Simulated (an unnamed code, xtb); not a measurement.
One start, two levels: C2H10OSi2 (intended: SMILES C[C@@H]([SiH3])[SiH2]O), torsions set: Si3-C2-Si4-O5 = 120 deg, H6-C1-C2-Si3 = 120 deg, Si4-C2-Si3-H10 = 60 deg.

```xyz
15

C      0.5484    -0.8041    -1.1722
C     -0.4889    -0.1963    -0.2311
Si    -0.6691    -1.2369     1.3176
Si    -0.0137     1.5538     0.2500
O      1.4972     1.9704    -0.4515
H      0.0790    -1.0528    -2.1479
H      0.9538    -1.7423    -0.7367
H      1.3888    -0.0980    -1.3467
H     -1.4720    -0.1617    -0.7457
H     -1.7148    -0.6620     2.1769
H      0.6078    -1.2608     2.0465
H     -1.0443    -2.6084     0.9437
H     -1.0491     2.4876    -0.2180
H      0.0885     1.6440     1.7141
H      1.2883     2.1675    -1.3990
```
Charge 0, spin multiplicity 1.

With GFN2-xTB (xtb 6.7.1) the first stationary point (minimum) lies 49.2 kJ/mol below the start; the intended bonds are there; point group C1.

Problem. What does B3LYP (VWN5)/def2-TZVP, restricted (unnamed code) give from the same start?

Solution. The same connectivity: the first stationary point (minimum) lies 41.37 kJ/mol below the start; the intended bonds are there; point group C1.
Bond lengths (Å): C1–C2 1.548, C1–H6 1.092, C1–H7 1.093, C1–H8 1.093, C2–Si3 1.889, C2–Si4 1.879, C2–H9 1.100, Si3–H10 1.484, Si3–H11 1.485, Si3–H12 1.485, Si4–O5 1.658, Si4–H13 1.487, Si4–H14 1.480, O5–H15 0.960; angles (°): C2–C1–H6 111.5, C2–C1–H7 111.7, C2–C1–H8 111.3, H6–C1–H7 107.6, H6–C1–H8 107.2, H7–C1–H8 107.3, C1–C2–Si3 111.5, C1–C2–Si4 112.0, C1–C2–H9 109.1, Si3–C2–Si4 113.1, Si3–C2–H9 104.9, Si4–C2–H9 105.8, C2–Si3–H10 111.2, C2–Si3–H11 110.7 (the first ones only). B3LYP (VWN5): Another start of this set ends 1.02 kJ/mol lower at this level (same bonds; that end against this one: another conformation, O–Si–C–Si torsions 52° against 178°; C1). Bonds are judged by distance (1.2 times the sum of covalent radii, 1.32 for bridging hydrogen, 1.5 where pieces are held stiffly; atoms across a flat four-ring of two O, N, S or halogen bridges, and doubly bridged s-block atoms, are not joined).
